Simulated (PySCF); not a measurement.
# TDDFT excited states: C4ClCoO4

CoCl(CO)4, C4ClCoO4 (singlet state).
Structure used (PBE0-D3(BJ)/def2-SVP), in Å, numbered top down from 1:
```xyz
10
C4ClCoO4 angstrom
Co     0.0190   -0.0062    0.0887
Cl     0.0525    0.0300    2.3490
C     -0.0051   -0.0359   -1.6744
O     -0.0200   -0.0557   -2.8105
C      1.8348   -0.0139    0.2261
O      2.9579   -0.0167    0.3915
C     -0.8852    1.5664    0.2409
O     -1.4500    2.5355    0.4151
C     -0.9018   -1.5611    0.2894
O     -1.4775   -2.5191    0.4888
```

Computed, not measured: TDDFT B3LYP/def2-SVPD, vertical, gas phase, core orbitals frozen in the response in PySCF 2.14.0, density-fitted response routines.

**Question.** What does the calculation give for the low-lying excited states?

**Answer.** 

```tsv
state	E (eV)	ν̃ (cm⁻¹)	f	|μ| (D)	main configurations (H = HOMO, L = LUMO)
S1	2.58	20770	0.0004	0.21	H→L (89%)
S2	2.60	20960	0.0004	0.20	H-1→L (89%)
S3	3.37	27160	0.0004	0.18	H-3/H-2→L (≥76%), H-5→L (18%)
S4	3.37	27200	0.0004	0.18	H-3/H-2→L (≥76%), H-6→L (18%)
S5	4.04	32570	0.0001	0.06	H→L+1/L+2 (≥51%), H-1→L+1/L+2 (≥31%)
S6	4.16	33580	0.0032	0.45	H→L+1/L+2 (≥48%), H-1→L+1/L+2 (≥38%)
S7	4.16	33580	0.0030	0.44	H-1→L+1/L+2 (≥52%), H→L+1/L+2 (≥33%)
S8	4.30	34690	0.014	0.93	H-1→L+1/L+2 (≥49%), H→L+1/L+2 (≥39%)
S9	4.55	36700	0.0014	0.28	H-5→L (41%), H→L+4 (33%), H→L (8%)
S10	4.56	36770	0.0017	0.31	H-6→L (44%), H-1→L+4 (25%), H-1→L (9%)
S11	4.57	36870	0.0007	0.20	H→L+3 (49%), H-1→L+5 (37%)
S12	4.75	38350	0.020	1.05	H-1→L+5 (27%), H→L+4 (25%), H→L+3 (11%)
S13	4.76	38390	0.021	1.08	H-1→L+3 (33%), H→L+5 (25%), H-1→L+5 (8%)
S14	4.91	39580	0.014	0.86	H→L+4 (31%), H→L+3 (20%), H-5→L (13%)
```

Triplets, Tamm–Dancoff:

```json
{"state": "T1", "E (eV)": "1.82", "λ (nm)": "682.2", "main configurations (H = HOMO, L = LUMO)": "H→L (82%), H-3/H-2→L (≥8%)"}
{"state": "T2", "E (eV)": "1.84", "λ (nm)": "673.2", "main configurations (H = HOMO, L = LUMO)": "H-1→L (81%), H-3/H-2→L (≥9%)"}
{"state": "T3", "E (eV)": "2.76", "λ (nm)": "449.4", "main configurations (H = HOMO, L = LUMO)": "H-3/H-2→L (≥67%), H-5→L (23%)"}
{"state": "T4", "E (eV)": "2.76", "λ (nm)": "448.7", "main configurations (H = HOMO, L = LUMO)": "H-3/H-2→L (≥67%), H-6→L (23%)"}
```

The lowest singlet comes at 481 nm (248 kJ/mol) in the visible; it is dark (f under 0.0005); its leading configuration is HOMO→LUMO (89%). The strongest level in the table is S12/S13 at 4.75 eV (261 nm, f = 0.041 summed). S3/S4, S6/S7, S9/S10 and S12/S13 lie within about 0.01 eV of each other in each set; the point group C3v has degenerate representations, and within a degenerate level the listed configurations can mix freely. For S1 the Löwdin share of cobalt is 35% in HOMO and 52% in LUMO. Of the 14 states listed, 4 reach f = 0.01 and 5 stay under 0.0005. The oscillator strengths of these states sum to 0.080; summed over the whole spectrum of an exact calculation they would give the number of electrons, 100 (Thomas–Reiche–Kuhn). Orbital energies (eV): HOMO-3 -8.43, HOMO-2 -8.42, HOMO-1 -7.50, HOMO -7.48, LUMO -2.96, LUMO+1 -1.96, LUMO+2 -1.96. 2 computed singlets (S1 to S2) lie in the visible range (380 to 750 nm), S1 for one at 481 nm, dark in the vertical dipole picture (f under 0.0005); light of that wavelength is blue to green-blue, and its complementary colour is yellow to orange; a Tamm–Dancoff triplet lies at 682 nm, without intensity as long as spin–orbit coupling is left out. All these states lie below the vertical ionisation energy of 9.13 eV (ΔSCF). Orbitals of the list HOMO-3 to LUMO+2 that lie within 0.01 eV of each other are written together with a slash and their weights summed (≥ marks a lower bound); for degenerate orbitals outside that list single weights are arbitrary. Only the lowest 15 singlets were computed, as vertical energies without vibronic structure. The highest level found (4.92 eV, f 0.012 so far) is left out, since the window may have cut off a degenerate partner.

The TDDFT B3LYP/def2-SVPD run behind this (10 atoms in its input) needed 5.3 min on one thread of Intel Xeon 6975P-C, with a peak memory of 1.2 GiB. The host was shared with other jobs.
